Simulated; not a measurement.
The aim was a calculation of C4H10O2 (SMILES COCC(C)O), singlet, at a GFN2-xTB geometry with HF/3-21G.

Here is a job for the program.
Input:
```yaml
crystal:
  periodic: [false, false, false]
  atoms:
    - {symbol: C, position_ang: [2.54950472, 0.54334797, -0.24605806]}
    - {symbol: O, position_ang: [1.38345909, -0.09997987, 0.19559518]}
    - {symbol: C, position_ang: [0.23988357, 0.24045846, -0.55972664]}
    - {symbol: C, position_ang: [-0.95499430, -0.50342354, 0.04806535]}
    - {symbol: C, position_ang: [-2.24478646, -0.19004403, -0.69843881]}
    - {symbol: O, position_ang: [-1.11983341, -0.13106068, 1.39642165]}
    - {symbol: H, position_ang: [2.45241018, 1.63403526, -0.17660422]}
    - {symbol: H, position_ang: [3.35582024, 0.20771282, 0.40294336]}
    - {symbol: H, position_ang: [2.78045923, 0.27681584, -1.28466438]}
    - {symbol: H, position_ang: [0.06530137, 1.32623464, -0.51216537]}
    - {symbol: H, position_ang: [0.37389487, -0.04723821, -1.61269568]}
    - {symbol: H, position_ang: [-0.74305430, -1.58420892, -0.01046806]}
    - {symbol: H, position_ang: [-2.44188471, 0.87797047, -0.66031259]}
    - {symbol: H, position_ang: [-2.17127461, -0.50778994, -1.73444189]}
    - {symbol: H, position_ang: [-3.06987896, -0.70923108, -0.22025609]}
    - {symbol: H, position_ang: [-0.24844409, -0.16800953, 1.80947925]}
basis:
  gaussian:
    orbitals: 3-21G.json
hamiltonian:
  xc: hf
kpoints:
  mp_grid: {grid: [1, 1, 1]}
```
The basis file holds 3-21G in the JSON format of the Basis Set Exchange.

What the program printed (banner, timings and long lists left out):

```
Error: invalid value for `basis.gaussian`: such a run doesn't read kpoints; remove what it names
```

Problem. Find the mistake and give the fix.

Solution. A plane-wave key was typed in a Gaussian-basis run. The program stops before any SCF cycle: `Error: invalid value for 'basis.gaussian': such a run doesn't read kpoints; remove what it names`. Mend: drop it.
```diff
   xc: hf
-kpoints:
-  mp_grid: {grid: [1, 1, 1]}
```
The mended run converges to -305.29462 Eh.
